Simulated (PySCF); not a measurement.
NICS in one family of compounds.

NICS = −σ at a ghost point: NICS(0) at the centroid of the ring atoms, NICS(1) 1 Å to either side along the normal of their mean plane, zz for the tensor component along that normal. Level: GIAO PBE0/pcSseg-1 (PySCF, non-relativistic, gas phase) on the PBE0-D3(BJ)/def2-SVP geometries, one conformer each. Spin–orbit coupling is left out although an atom past zinc is present. Atom numbers follow the mapped SMILES.

**Question.** Order these rings by mean NICS(1)zz, lowest (most negative) first (ppm).
A. ring C2–C3–C4–C5–N9–C10 in `[CH3:1][c:2]1[cH:3][cH:4][c:5]([B:6]([OH:7])[OH:8])[n:9][cH:10]1`
B. ring C2–C3–C4–C5–N9–C10 in `[NH2:1][c:2]1[cH:3][cH:4][c:5]([B:6]([OH:7])[OH:8])[n:9][cH:10]1`
C. ring C4–C5–C6–C7–C9–N10 in `[OH:1][B:2]([OH:3])[c:4]1[cH:5][cH:6][c:7]([Br:8])[cH:9][n:10]1`

**Answer.** A (-27.5), C (-26.1), B (-24.3).

| SMILES | ring | NICS(0) | NICS(1) | NICS(1)zz | HOMA | rms pucker (Å) | ring atoms with four or more neighbours |
| --- | --- | --- | --- | --- | --- | --- | --- |
| Cc1ccc(B(O)O)nc1 | 6-membered ring with N; formal bonds all aromatic | -6.9 | -11.1 | -27.5 | 0.98 | 0.00 | 0 |
| OB(O)c1ccc(Br)cn1 | 6-membered ring with N; formal bonds all aromatic | -7.0 | -10.8 | -26.1 | 0.98 | 0.00 | 0 |
| Nc1ccc(B(O)O)nc1 | 6-membered ring with N; formal bonds all aromatic | -6.6 | -10.0 | -24.3 | 0.95 | 0.00 | 0 |

NICS(0) gives another order. The isotropic NICS(1) gives the same order. HOMA uses Krygowski's 1993 parameters. NICS(1) and NICS(1)zz are means over the two faces.

Cost: 3 timed runs behind this (PBE0/pcSseg-1 NMR shielding; inputs of 15 to 18 atoms) needed 33 to 86 s of wall time each, on one thread of Arm Neoverse N1 or Arm Neoverse V1. The machines were shared with other jobs, which can slow a run.
